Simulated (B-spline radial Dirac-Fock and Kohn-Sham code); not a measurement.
X-ray scattering factor of Mt⁶³⁺

System: Mt⁶³⁺, 1s2 2s2 2p6 3s2 3p6 3d10 4s2 4p6 4d10 (predicted ground configuration).

Calculated with a radial B-spline solver, using Dirac-Fock densities. f₀ is the Fourier transform of the spherical electron density, S the Waller-Hartree incoherent function, and s = sin θ/λ.

| s (Å⁻¹) | f₀ | S |
| --- | --- | --- |
| 0 | 46.000 | 0.000 |
| 0.05 | 45.972 | 0.023 |
| 0.1 | 45.887 | 0.094 |
| 0.15 | 45.747 | 0.210 |
| 0.2 | 45.552 | 0.371 |
| 0.25 | 45.303 | 0.576 |
| 0.3 | 45.002 | 0.822 |
| 0.35 | 44.649 | 1.108 |
| 0.4 | 44.248 | 1.430 |
| 0.45 | 43.801 | 1.786 |
| 0.5 | 43.309 | 2.173 |
| 0.6 | 42.203 | 3.027 |
| 0.7 | 40.954 | 3.967 |
| 0.8 | 39.588 | 4.966 |
| 0.9 | 38.129 | 6.004 |
| 1 | 36.605 | 7.058 |
| 1.1 | 35.042 | 8.113 |
| 1.2 | 33.464 | 9.157 |
| 1.4 | 30.353 | 11.180 |
| 1.6 | 27.422 | 13.098 |
| 1.8 | 24.777 | 14.913 |
| 2 | 22.471 | 16.639 |
| 2.5 | 18.193 | 20.609 |
| 3 | 15.525 | 24.015 |
| 3.5 | 13.664 | 26.768 |
| 4 | 12.077 | 28.946 |
| 5 | 9.203 | 32.212 |
| 6 | 7.039 | 34.691 |

f₀ starts at the number of electrons, 46, and has fallen to half at s ≈ 1.95 Å⁻¹. The sum of ⟨r²⟩ over the electrons is 1.531 bohr².
